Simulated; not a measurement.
Results of a calculation; reference values are marked as such.
Ionisation ladder of gadolinium, from Gd XLV to Gd LXIV. Each ion is in the ground configuration listed by NIST, and IE = E(next ion) - E(this ion), with E = 0 for the bare nucleus. Code: a radial shooting solver on a logarithmic mesh with Libxc functionals. Model: scalar-relativistic Kohn-Sham, LDA (Slater exchange, VWN5 correlation), spin-polarised, spherical densities, finite nucleus; open shells are filled with parallel spins first (spin-orbit coupling, left out, can overturn this in heavy ions); Fermi nuclear charge, rms radius 5.1569 fm.

[
 {"species": "Gd XLV", "configuration": "[Ar] 3d2", "E (hartree)": "-9610.2145", "IE, Delta-SCF (eV)": "3526.6", "<r> HOMO (bohr)": "0.199", "IE, NIST (eV)": "3546", "kind": "theory", "error (eV)": "-19.4"},
 {"species": "Gd XLVI", "configuration": "[Ar] 3d1", "E (hartree)": "-9480.6149", "IE, Delta-SCF (eV)": "3640.7", "<r> HOMO (bohr)": "0.197", "IE, NIST (eV)": "3660", "kind": "theory", "error (eV)": "-19.3"},
 {"species": "Gd XLVII", "configuration": "[Ar]", "E (hartree)": "-9346.8228", "IE, Delta-SCF (eV)": "4035.9", "<r> HOMO (bohr)": "0.221", "IE, NIST (eV)": "3980", "kind": "theory", "error (eV)": "+55.9"},
 {"species": "Gd XLVIII", "configuration": "[Ne] 3s2 3p5", "E (hartree)": "-9198.5071", "IE, Delta-SCF (eV)": "4136.6", "<r> HOMO (bohr)": "0.220", "IE, NIST (eV)": "4080", "kind": "theory", "error (eV)": "+56.6"},
 {"species": "Gd XLIX", "configuration": "[Ne] 3s2 3p4", "E (hartree)": "-9046.4890", "IE, Delta-SCF (eV)": "4236.1", "<r> HOMO (bohr)": "0.219", "IE, NIST (eV)": "4191", "kind": "theory", "error (eV)": "+45.1"},
 {"species": "Gd L", "configuration": "[Ne] 3s2 3p3", "E (hartree)": "-8890.8135", "IE, Delta-SCF (eV)": "4365.1", "<r> HOMO (bohr)": "0.217", "IE, NIST (eV)": "4294", "kind": "theory", "error (eV)": "+71.1"},
 {"species": "Gd LI", "configuration": "[Ne] 3s2 3p2", "E (hartree)": "-8730.3983", "IE, Delta-SCF (eV)": "4468.6", "<r> HOMO (bohr)": "0.216", "IE, NIST (eV)": "4578", "kind": "theory", "error (eV)": "-109.4"},
 {"species": "Gd LII", "configuration": "[Ne] 3s2 3p1", "E (hartree)": "-8566.1807", "IE, Delta-SCF (eV)": "4570.7", "<r> HOMO (bohr)": "0.215", "IE, NIST (eV)": "4693", "kind": "theory", "error (eV)": "-122.3"},
 {"species": "Gd LIII", "configuration": "[Ne] 3s2", "E (hartree)": "-8398.2099", "IE, Delta-SCF (eV)": "4926.6", "<r> HOMO (bohr)": "0.220", "IE, NIST (eV)": "4914", "kind": "theory", "error (eV)": "+12.6"},
 {"species": "Gd LIV", "configuration": "[Ne] 3s1", "E (hartree)": "-8217.1617", "IE, Delta-SCF (eV)": "5036.2", "<r> HOMO (bohr)": "0.219", "IE, NIST (eV)": "5025", "kind": "theory", "error (eV)": "+11.2"},
 {"species": "Gd LV", "configuration": "[Ne]", "E (hartree)": "-8032.0830", "IE, Delta-SCF (eV)": "11497.8", "<r> HOMO (bohr)": "0.0806", "IE, NIST (eV)": "11273", "kind": "theory", "error (eV)": "+224.8"},
 {"species": "Gd LVI", "configuration": "[He] 2s2 2p5", "E (hartree)": "-7609.5481", "IE, Delta-SCF (eV)": "11774.8", "<r> HOMO (bohr)": "0.0801", "IE, NIST (eV)": "11552", "kind": "theory", "error (eV)": "+222.8"},
 {"species": "Gd LVII", "configuration": "[He] 2s2 2p4", "E (hartree)": "-7176.8310", "IE, Delta-SCF (eV)": "12047.0", "<r> HOMO (bohr)": "0.0796", "IE, NIST (eV)": "11861", "kind": "theory", "error (eV)": "+186.0"},
 {"species": "Gd LVIII", "configuration": "[He] 2s2 2p3", "E (hartree)": "-6734.1118", "IE, Delta-SCF (eV)": "12416.2", "<r> HOMO (bohr)": "0.0789", "IE, NIST (eV)": "12147", "kind": "theory", "error (eV)": "+269.2"},
 {"species": "Gd LIX", "configuration": "[He] 2s2 2p2", "E (hartree)": "-6277.8260", "IE, Delta-SCF (eV)": "12702.6", "<r> HOMO (bohr)": "0.0783", "IE, NIST (eV)": "13183", "kind": "theory", "error (eV)": "-480.4"},
 {"species": "Gd LX", "configuration": "[He] 2s2 2p1", "E (hartree)": "-5811.0140", "IE, Delta-SCF (eV)": "12983.8", "<r> HOMO (bohr)": "0.0779", "IE, NIST (eV)": "13521", "kind": "theory", "error (eV)": "-537.2"},
 {"species": "Gd LXI", "configuration": "[He] 2s2", "E (hartree)": "-5333.8680", "IE, Delta-SCF (eV)": "13960.8", "<r> HOMO (bohr)": "0.0889", "IE, NIST (eV)": "13943", "kind": "theory", "error (eV)": "+17.8"},
 {"species": "Gd LXII", "configuration": "[He] 2s1", "E (hartree)": "-4820.8189", "IE, Delta-SCF (eV)": "14237.6", "<r> HOMO (bohr)": "0.0885", "IE, NIST (eV)": "14224.6", "kind": "theory", "error (eV)": "+13.0"},
 {"species": "Gd LXIII", "configuration": "[He]", "E (hartree)": "-4297.5984", "IE, Delta-SCF (eV)": "57881", "<r> HOMO (bohr)": "0.0218", "IE, NIST (eV)": "57783.9", "kind": "theory", "error (eV)": "+97.5"},
 {"species": "Gd LXIV", "configuration": "1s1", "E (hartree)": "-2170.4956", "IE, Delta-SCF (eV)": "59062", "<r> HOMO (bohr)": "0.0217", "IE, NIST (eV)": "59065.5", "kind": "theory", "error (eV)": "-3.3"}
]

Reference values: NIST Atomic Spectra Database (exp. = measured, semi-emp. = semi-empirical, theory = theoretical value adopted there). The ionisation energy per charge of the ion left behind rises most, in proportion, at Gd LXIII ([He]), from 229.64 to 918.75 eV. Open shells are spherical and high-spin; term and fine-structure splittings are not resolved. Spin-orbit splitting is averaged out at the scalar-relativistic level.

Run times: 20 timed runs behind this took 0.02 to 0.12 s of wall time each (median 0.08 s), on one thread (processor not recorded).
